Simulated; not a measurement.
Consider the redistribution: `NC1=N[SiH]1S` + `[SiH3]P` → `NC1=N[SiH]1[SiH3]` + `PS`.

Computed with an electronic-structure code on PBE0-D4/def2-TZVP structures; ΔE is electronic, products minus reactants. CCSD(T)/CBS is the MP2 limit (def2-TZVPP, def2-QZVPP) plus CCSD(T) − MP2 in def2-TZVPP, frozen cores. This one scheme is used for every species. Each species was taken in one conformer, which may not be the lowest.

`NC1=N[SiH]1S`:

```xyz
9

N    -1.235   -1.256   -0.687
C    -0.580   -0.339    0.027
N    -0.953    0.860    0.389
Si    0.682    0.543    0.898
S     2.352    1.501    0.015
H    -2.188   -1.078   -0.965
H    -0.854   -2.173   -0.815
H     1.039    0.281    2.307
H     1.737    1.661   -1.169
```

`[SiH3]P`:

Cartesian coordinates in Å:
```
Si -0.126 -0.411 0.697
P -0.448 0.966 -1.059
H -1.207 -1.430 0.685
H -0.237 0.396 1.940
H 1.190 -1.103 0.687
H -0.003 0.010 -2.011
H 0.832 1.572 -0.940
```

`NC1=N[SiH]1[SiH3]`:

```xyz
11

N    -2.258    1.078    0.352
C    -0.929    0.989    0.263
N     0.016    1.398    1.036
Si    0.677    0.561   -0.391
Si    1.547   -1.586   -0.163
H    -2.673    1.591    1.114
H    -2.844    0.749   -0.390
H     1.263    1.392   -1.476
H     1.468   -2.313   -1.460
H     2.974   -1.539    0.255
H     0.758   -2.319    0.860
```

`PS`:

```xyz
5

P    -0.243   -0.120   -0.755
S     0.330   -0.099    1.282
H     0.892    0.556   -1.273
H    -1.031    1.060   -0.735
H     0.052   -1.397    1.480
```

```
             level  ΔE (kJ/mol)
     HF/def2-QZVPP         84.1
    MP2/def2-QZVPP         85.2
SCS-MP2/def2-QZVPP         82.1
      HF/CBS(def2)         84.0
```

What does CCSD(T)/CBS give? (Estimate.)

The calculation gave: +79.1 kJ/mol. The listed levels differ from it by 5.0, 6.1, 3.0, 4.9 kJ/mol.

Largest T1 diagnostic among the species: 0.016.

From PBE to PBE0 (25 % exact exchange), in def2-TZVPP and without D4, ΔE moves by +6.2 kJ/mol.

CCSD(T)/CBS has its own doubt, a few kJ/mol and more with outer-core shells, so smaller differences from it don't rank the levels.

Wall-clock times of runs on species here (5 to 11 atoms): PBE0-D4/def2-TZVPP single point (4 runs), 1.1 to 3.7 s each on 2 to 4 threads; PBE0-D4/def2-TZVP relaxation (4 runs), 6 to 59 s each on 2 to 4 threads; CCSD(T)/def2-QZVPP single point (2 runs), 16 to 47 s each on 2 threads, plus one NVIDIA H100 GPU for one of the runs; PBE0-D4/def2-TZVP vibrational analysis (3 runs), 20 s to 3.1 min each on 2 to 4 threads. The processor was Arm Neoverse V1 (where recorded). Some hosts and some GPUs were shared, and the program was a development build.
